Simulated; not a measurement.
Species: Sm XV. Configuration: [Kr] 4d10 5s2 (not the ground configuration). Method: Dirac Kohn-Sham, PBE, spin-unpolarised, spherical densities, finite nucleus; Fermi nuclear charge, rms radius 5.0819 fm; computed with a radial shooting solver on a logarithmic mesh with Libxc functionals.

Unscreened Slater integrals over Kohn-Sham orbitals (cm^-1). Large and small components are both included.

integral,value
"F0(5s1/2,5s1/2)",173630
"F0(5s1/2,4d5/2)",207730
"G2(5s1/2,4d5/2)",24679
"F0(5s1/2,4d3/2)",208230
"G2(5s1/2,4d3/2)",24052
"F0(5s1/2,4p3/2)",209600
"G1(5s1/2,4p3/2)",19561
"F0(4d5/2,4d5/2)",313010
"F2(4d5/2,4d5/2)",160360
"F4(4d5/2,4d5/2)",108140
"F0(4d5/2,4d3/2)",314970
"F2(4d5/2,4d3/2)",161230
"G2(4d5/2,4d3/2)",160890
"G4(4d5/2,4d3/2)",108500
"F0(4d5/2,4p3/2)",320070
"F2(4d5/2,4p3/2)",165260
"G1(4d5/2,4p3/2)",208880
"G3(4d5/2,4p3/2)",131940
"F0(4d3/2,4d3/2)",316970
"F2(4d3/2,4d3/2)",162170
"F0(4d3/2,4p3/2)",322150
"F2(4d3/2,4p3/2)",166290
"G1(4d3/2,4p3/2)",209510
"G3(4d3/2,4p3/2)",132510
"F0(4p3/2,4p3/2)",328090
"F2(4p3/2,4p3/2)",172330

Run time: the calculation behind this took 0.15 s of wall time on one thread (processor not recorded).
